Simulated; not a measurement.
The mean radii <r> (bohr) of the occupied orbitals of an atom or ion are listed with their occupations. All-electron calculation, scalar-relativistic Kohn-Sham, r2SCAN, spin-polarised, spherical densities, finite nucleus; meta-GGA in the generalised Kohn-Sham scheme; Fermi nuclear charge, rms radius of each element as measured or else 0.836 A^(1/3) + 0.57 fm. Program: a radial shooting solver on a logarithmic mesh with Libxc functionals.

orbital  occ.      <r>
1s up       1  0.01410
1s down     1  0.01410
2s up       1  0.05922
2s down     1  0.05922
2p up       3  0.05487
2p down     3  0.05487
3s up       1   0.1526
3s down     1   0.1526
3p up       3   0.1564
3p down     3   0.1564
3d up       5   0.1422
3d down     5   0.1422
4s up       1   0.3315
4s down     1   0.3316
4p up       3   0.3559
4p down     3   0.3559
4d up       5   0.3702
4d down     5   0.3701
4f up       7   0.3697
4f down     7   0.3694
5s up       1   0.6955
5s down     1   0.6954
5p up       3   0.7779
5p down     3   0.7775
5d up       5   0.9050
5d down     4   0.9019
6s up       1    1.416
6s down     1    1.404
6p up       2    1.603

Name the element and its charge. Open shells, if any, are filled with parallel spins first.

Answer. Z = 90, thorium, charge +9: Th9+ in [Xe] 4f14 5d9 6s2 6p2. The 1s radius gives Z: for a bare nucleus <r> = (2 gamma + 1)/(2Z) with gamma = sqrt(1 - (Z/c)^2), 0.01393 bohr for Z = 90, and screening makes it slightly larger (0.01410 here). The occupations add up to 81, and the charge is Z minus that.

Time and hardware: the run behind this took 0.24 s (wall time) on one thread (processor not recorded).
